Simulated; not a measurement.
Geometry (Å), basis aug-cc-pVDZ:
```xyz
4

C     -0.59118     0.04683     0.01488
F      0.63603    -0.05038    -0.01601
H     -1.16567    -0.88635     0.02648
H     -1.01155     1.05880     0.02832
```

Output of a run of the program:

```
WARN dft: RAYON_NUM_THREADS=1 ignored (pool sized by the plan → 1); use --threads N
Functional definition: HF
integrals: 0.03 GiB planned
615 factors; integrals over basis functions are off by at most 6.8e-4 eV
mean field: 0.11 GiB planned
mean field evaluation 1: about -3754.3755 eV, gradient 4.9e1 eV
mean field evaluation 2: about -3754.3767 eV, gradient 4.9e1 eV
mean field evaluation 4: about -3758.1663 eV, gradient 2.3e0 eV
mean field evaluation 8: about -3758.1835 eV, gradient 1.3e-1 eV
mean field evaluation 16: about -3758.1821 eV, gradient 4.0e-1 eV
mean field -3758.18360275 eV, -138.1107000128 hartree, gradient 1.5e-6 eV, S^2 0.000000; 0 other end points of the search recorded, 0 dependent functions left out
2 core orbitals not correlated
reference -3758.18360275 eV, -138.1107000128 hartree; 6, 6 occupied and 56, 56 virtual orbitals, 615 factors
densities: 0.17 GiB planned
second order -8.57946478 eV of doubles, -0.00000000 eV of singles
coupled cluster: 0.14 GiB planned
cycle   1  -8.71081759 eV  change   -1.3e-1 eV  update   8.6e-2
cycle   2  -8.97528891 eV  change   -2.6e-1 eV  update   2.6e-2
cycle   3  -9.05841829 eV  change   -8.3e-2 eV  update   1.7e-2
cycle   4  -9.04904239 eV  change    9.4e-3 eV  update   5.2e-3
cycle   5  -9.04861817 eV  change    4.2e-4 eV  update   1.7e-3
cycle   6  -9.04940086 eV  change   -7.8e-4 eV  update   3.6e-4
cycle   7  -9.04920734 eV  change    1.9e-4 eV  update   8.6e-5
cycle   8  -9.04917409 eV  change    3.3e-5 eV  update   2.6e-5
cycle   9  -9.04918401 eV  change   -9.9e-6 eV  update   7.7e-6
cycle  10  -9.04918221 eV  change    1.8e-6 eV  update   2.4e-6
perturbative correction -0.24748878 eV, -0.0090950448 hartree
the calculation of the forces begins
Total energy: -3767.48027374 eV, -138.4523463701 hartree
Atom 0 at    -0.591179     0.046828     0.014881 Å, force    -0.889424     0.070452     0.022388 eV/Å
Atom 1 at     0.636033    -0.050380    -0.016010 Å, force     1.191724    -0.094397    -0.029997 eV/Å
Atom 2 at    -1.165671    -0.886345     0.026483 Å, force    -0.175702    -0.297900     0.003512 eV/Å
Atom 3 at    -1.011549     1.058803     0.028320 Å, force    -0.126597     0.321845     0.004097 eV/Å
Dipole moment:    -0.650858     0.051555     0.016383 e Å
```

Write an input that produces this run.

This is not unique; one that fits is 
Input:
```yaml
crystal:
  periodic: [false, false, false]
  atoms:
    - {symbol: C, position_ang: [-0.59117901, 0.04682750, 0.01488081]}
    - {symbol: F, position_ang: [0.63603258, -0.05038036, -0.01600984]}
    - {symbol: H, position_ang: [-1.16567067, -0.88634511, 0.02648339]}
    - {symbol: H, position_ang: [-1.01154853, 1.05880341, 0.02832029]}
basis:
  gaussian:
    orbitals: aug-cc-pVDZ
total_charge: 1
magnetization: {spin_polarized: false}
correlation: {method: ccsd_t, electrons: outside_noble_gas}
output: {forces: true}
```
